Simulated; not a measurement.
Starting geometry of a relaxation: CH7Si2 (intended: SMILES [SiH3][CH][SiH3]), flat 2D drawing taken as the geometry.

```xyz
10

Si     1.6117     0.1493     0.0000
C      0.0004    -0.7810     0.0000
Si    -1.6109     0.1493     0.0000
H      2.8815     0.8824     0.0000
H      2.3468    -1.1240     0.0000
H      0.8800     1.4164     0.0000
H      0.0004    -1.8661     0.0000
H     -2.8831     0.8838     0.0000
H     -2.3465    -1.1248     0.0000
H     -0.8802     1.4148     0.0000
```
Charge 0, spin multiplicity 2.

Calculation: PBE0/def2-TZVP, unrestricted as run.

After 21 energy evaluations the energy has fallen by 389.0 kJ/mol and it ends as a complex of CH5Si2 + H2 (closest contact H8···H10 3.2 Å). Against the intended bonding: No longer counted as bonds: Si1–H6 (1.46 → 4.47 Å), Si3–H10 (1.46 → 4.47 Å). Newly counted as bonds: H6–H10 (1.76 → 0.75 Å). The end point (C2v): saddle of order 2 or more (373i, 282i, 38i, 29i, 18i cm⁻¹; values under 40i may be noise). The lowest imaginary mode moves mainly H5, H9, H8, H4. The symmetry of the start probably held the run here.
Pushed off the saddle, the structure relaxes by a further 6.45 kJ/mol and now the bonds are those of the previous point (now against before: another conformation, H–Si–C–Si torsions 3/16/150/168° against 0/180°). The end point (C1): very flat minimum (lowest mode 9i cm⁻¹; its symmetry is not resolved).

Final geometry:
```xyz
10

Si     1.5404    -0.7766     0.0157
C     -0.0178    -1.5314     0.0463
Si    -1.6011    -0.7151     0.2269
H      1.6854     0.6925     0.0712
H      2.8010    -1.5416     0.1230
H      0.1691     3.8793    -0.0138
H     -0.0291    -2.6199     0.0268
H     -1.5733     0.7508    -0.0180
H     -2.7539    -1.3813    -0.4333
H     -0.2207     3.2434    -0.0448
```

Another start of this set ends 168.8 kJ/mol lower at this level (the intended structure, SMILES [SiH3][CH][SiH3]; C2v). At the end point <S²> = 0.80. Which piece holds the spin is not read from the run. At the end point: Distances between the pieces and their soft modes are only loosely converged. Bonds are judged by distance (1.2 times the sum of covalent radii, 1.32 for bridging hydrogen, 1.5 where pieces are held stiffly; atoms across a flat four-ring of two O, N, S or halogen bridges, and doubly bridged s-block atoms, are not joined).
